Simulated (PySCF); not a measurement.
## Finite-field polarisability of P⁻ (phosphorus, charge -1)

[Ne] 3s2 3p4, high-spin 3P determinant. All numbers are calculated (PySCF 2.14, the non-relativistic Hamiltonian (point nucleus), in def2-TZVPPD). Frozen: [Ne]. Energy changes in a uniform field (μhartree):

| axis | F (au) | HF | MP2 | CCSD | CCSD(T) |
| --- | --- | --- | --- | --- | --- |
| x | 0.0021 | -97.789 | -98.324 | -98.247 | -98.634 |
| x | 0.0042 | -391.148 | -393.267 | -392.966 | -394.508 |
| y | 0.0019 | -103.625 | -105.167 | -106.636 | -107.539 |
| y | 0.0038 | -414.421 | -420.542 | -426.412 | -430.014 |

By symmetry the remaining axis equals x.

Derive α along x at CCSD(T) from the two fields.

With ΔE = −αF²/2 − γF⁴/24, α = −(16 ΔE(F) − ΔE(2F))/(6F²) = 44.73 bohr³.

And the mean polarisability at each level?

The components xx, yy, zz at CCSD(T) are 44.73, 59.59, 44.73, the third axis being equal by symmetry to one of the two computed. Means: HF 48.70, MP2 49.15, CCSD 49.40, CCSD(T) 49.68 bohr³.

The polarisability of an anion needs two sets of diffuse s and p functions; this basis lacks them, so these values show the method and not the converged property.
